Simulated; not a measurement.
Born–Oppenheimer molecular dynamics of CH$_{11}$AlN$_{2}$O (16 atoms, charge 0, multiplicity 1). It starts from a rough guess of a transition structure, not a stationary point.

Method: UKS PBE-D4/STO-3G.

```yaml
ensemble: NVE (velocity Verlet)
time_step: 0.5 fs
steps_asked: 150
starting_velocities_drawn_for: 100 K
seed: 999009
```

First frame:

```xyz
16
Properties=species:S:1:pos:R:3
Al 0.032 -0.850 0.084
H -1.253 0.495 0.826
C 0.818 -2.018 1.493
N -0.697 -1.230 -1.490
H 0.426 1.718 -0.559
O 1.327 0.813 -0.472
H -1.165 1.349 0.342
N -0.729 2.375 -0.407
H 1.628 -2.658 1.130
H 1.210 -1.466 2.352
H 0.047 -2.689 1.882
H -1.335 -1.969 -1.748
H -0.443 -0.719 -2.327
H 2.018 1.108 0.114
H -0.657 3.268 0.057
H -1.228 2.473 -1.277
```

(1) How far do the bonds stretch over the last three quarters of this one trajectory? (Pairs bonded in most of those frames.)

Answers

(1) 
```tsv
bond	mean (Å)	spread (Å)	shortest	longest
Al1–H2	1.638	0.136	1.44	1.93
Al1–C3	1.928	0.065	1.83	2.03
Al1–N4	1.786	0.054	1.69	1.87
Al1–O6	1.903	0.138	1.67	2.05
C3–H9	1.104	0.008	1.09	1.12
C3–H10	1.104	0.010	1.08	1.12
C3–H11	1.105	0.018	1.08	1.14
N4–H12	1.052	0.025	1.01	1.10
N4–H13	1.054	0.027	1.01	1.11
O6–H14	1.035	0.047	0.95	1.12
H7–N8	1.156	0.080	1.01	1.34
N8–H15	1.063	0.026	1.02	1.10
N8–H16	1.060	0.030	1.01	1.11
```

Mean temperature of the second half: 710 K. The conserved energy stayed within 0.85 meV per atom of its start (net change -0.34 meV per atom), so the integration is sound. The system heated up, since it started high on the potential surface and ran downhill. A run of 0.075 ps of so small a system gives no equilibrium averages. The orbitals stay closed-shell, which can raise the energy where a bond breaks towards radicals; this wasn't checked here. Limits of this set-up: minimal basis.

The run took 10 min on 1 thread of Arm Neoverse V2, on a shared host, peak memory 0.12 GiB.
